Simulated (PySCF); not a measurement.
# Effect of structural changes

Theory: PySCF 2.14.0, TDA CAM-B3LYP/aug-cc-pVDZ excited states, vertical, gas phase. Geometry: PBE0-D3(BJ)/def2-SVP.

Each molecule in one low-energy conformer. The parent is Clc1cccs1.

(1) How does the vertical S1–T1 gap change along this series?
- Clc1cccs1 (base)
- [SiH3]c1ccc(Cl)s1 (H replaced by SiH3)
- Cc1ccc(Cl)s1 (H replaced by CH3)
- Oc1ccc(Cl)s1 (H replaced by OH)

Answers

(1) 
```tsv
molecule	S1 (eV)	S1 from	f(S1)	T1 (eV)	T1 from	S1 − T1 (eV)	S0–T1 spin-orbit coupling (cm⁻¹)	S1–T1 spin-orbit coupling (cm⁻¹)
Clc1cccs1	5.64	HOMO→LUMO	0.183	3.53	HOMO→LUMO	2.12	0.10	0.06
[SiH3]c1ccc(Cl)s1	5.40	HOMO→LUMO	0.323	3.40	HOMO→LUMO	2.00	0.15	0.03
Cc1ccc(Cl)s1	5.42	HOMO→LUMO	0.224	3.40	HOMO→LUMO	2.02	0.16	0.07
Oc1ccc(Cl)s1	4.49	HOMO→LUMO	0.000	3.28	HOMO→LUMO+1	1.21	0.25	20.04
```
The vertical S1–T1 gap is lowest for Oc1ccc(Cl)s1 and highest for Clc1cccs1.

Cost: 4 timed runs behind this (inputs of 9 to 12 atoms) took 28 to 44 s of wall time each, on one thread of various Arm Neoverse processors. The hosts were shared with other jobs, which can slow a run.
